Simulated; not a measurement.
Program: an electronic-structure code.

Input:

```yaml
crystal:
  periodic: [false, false, false]
  atoms:
    - { symbol: O, position_ang: [-1.580626, 0.52515, 0.37062] }
    - { symbol: B, position_ang: [-0.377785, 1.164208, 0.351103] }
    - { symbol: F, position_ang: [-0.300934, 2.459025, 0.668476] }
    - { symbol: O, position_ang: [0.752187, 0.504866, 0.009352] }
    - { symbol: Si, position_ang: [0.918387, -1.102761, -0.416205] }
    - { symbol: H, position_ang: [-2.299676, 1.112899, 0.630823] }
    - { symbol: H, position_ang: [2.36278, -1.313423, -0.684534] }
    - { symbol: H, position_ang: [0.132602, -1.407047, -1.641755] }
    - { symbol: H, position_ang: [0.481566, -1.989117, 0.695019] }
basis:
  gaussian: { orbitals: "6-31G*" }
hamiltonian:
  xc: pbe0
neb:
  order_check: false
  images: 7
  f_tol: 0.05
  max_iterations: 8
  optimiser: fire
  climbing: true
  final_atoms:
    - { symbol: O, position_ang: [-1.46381327, 0.93672411, 1.03644962] }
    - { symbol: B, position_ang: [-0.43087577, 1.37935954, 0.27215867] }
    - { symbol: F, position_ang: [-0.29333705, 2.69262857, 0.14728338] }
    - { symbol: O, position_ang: [0.46969324, 0.5845332, -0.37298681] }
    - { symbol: Si, position_ang: [0.76991058, -1.03635648, -0.51790956] }
    - { symbol: H, position_ang: [-1.51576586, -0.02463036, 1.08427668] }
    - { symbol: H, position_ang: [2.09248932, -1.35164703, 0.07610178] }
    - { symbol: H, position_ang: [0.74403934, -1.41545738, -1.95167719] }
  initial_path: idpp
```

Launched with:

```bash
$ dft run input.yaml --threads 2 --pin off --max-ram 3072MiB --backend cpu --events-out ev --progress --plain --runs-dir out
```

Q: What happens when this is run?

A: The program refused the input.

```
Error: invalid value for `neb.final_atoms`: lists 8 atoms but crystal.atoms has 9 — the final endpoint must contain the same atoms in the same order
```

Timing: the PBE0/6-31G* path search behind this (9 atoms in its input) lasted 0.03 s of wall time on 2 threads of AMD EPYC 9R14 (Zen 4), with a peak memory of 0.051 GiB. The host was shared with other jobs. The program was a development build.
